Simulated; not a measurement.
Tuning the range parameter of LC-ωPBE so that −HOMO meets the ionisation energy; basis def2-TZVP. System: Au(CO)(SeMe) (C₂H₃AuOSe). Charge 0, multiplicity 1. Geometry: PBE-D4/def2-SVP. The ionised state is a doublet.

Geometry of the singlet:

```csv
atom,x (Å),y (Å),z (Å)
Au1,-0.7016,0.8342,-1.1008
C2,-1.4390,2.6189,-1.2382
O3,-1.8727,3.6842,-1.2915
Se4,0.1974,-1.3910,-0.9745
C5,0.8567,-1.4145,0.8960
H6,1.6327,-0.6437,1.0513
H7,1.3011,-2.4160,1.0481
H8,0.0255,-1.2720,1.6096
```

In the def2 sets Au takes a core potential; there is no spin–orbit coupling.

```csv
ω (1/bohr),HOMO (eV),LUMO (eV),vertical IE (eV),HOMO + IE (eV)
0.1,-6.55,-1.84,7.97,1.42
0.15,-7.04,-1.36,7.93,0.89
0.2,-7.44,-1.00,7.90,0.46
0.3,-8.03,-0.53,7.86,-0.16
0.4,-8.42,-0.27,7.85,-0.57
```

Question: Where does the tuning condition hold?

Answer: Near ω = 0.27 bohr⁻¹, by linear interpolation.

Timing: 10 timed runs behind this (inputs of 8 atoms) took 4.6 to 11 s of wall time each (median 7.8 s), on 2 threads of Arm Neoverse V1. The hosts were shared, so the times are rough. The program was a development build.
